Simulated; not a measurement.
Spin states of Zn(Me)2, started from a rough parent molecule geometry. Each multiplicity (1, 3) was relaxed separately from this start (or a copy with other small noise):

```xyz
9

Zn    -0.0240     0.0033    -0.0037
C      1.5860     0.2376    -1.2569
H      2.2781    -0.5681    -1.2059
H      2.1112     1.1616    -1.0586
H      1.2561     0.2673    -2.3159
C     -1.5711    -0.2247     1.2995
H     -2.1341    -1.1394     1.0463
H     -2.2734     0.5622     1.2004
H     -1.2289    -0.2998     2.2948
```

Charge 0. Energies are electronic, without zero-point terms. Runs at multiplicity 5 are not shown (unconverged, doubtful or too high), so this orders the listed states alone. The multiplicity alone is fixed; the spatial state is the one that the search reached.

Results with B3LYP (VWN5)/def2-TZVP (unrestricted):

```json
[
 {"state": "singlet", "ΔE (kcal/mol)": "0.0", "<S²>": "0.00", "point group": "D3d", "bonding": "same bonds, linear", "Hessian": "not proven a minimum (small imaginary modes left: 17i cm⁻¹)"},
 {"state": "triplet", "ΔE (kcal/mol)": "67.8", "<S²>": "2.01", "point group": "C1", "bonding": "separated CH3Zn + CH3 (closest contact Zn···H 4.4 Å)", "Hessian": "no bound minimum reached, the pieces drift apart (imaginary modes left, in cm⁻¹: 23i, 21i, 13i)"}
]
```

- singlet: distances Zn1–C2 1.959 Å, Zn1–C6 1.959 Å; angles at Zn1 180°.
- triplet: distances Zn1–C6 2.062 Å.

triplet: Which piece holds the spin is not read from the run.
triplet: Distances between the pieces and their soft modes are only loosely converged.
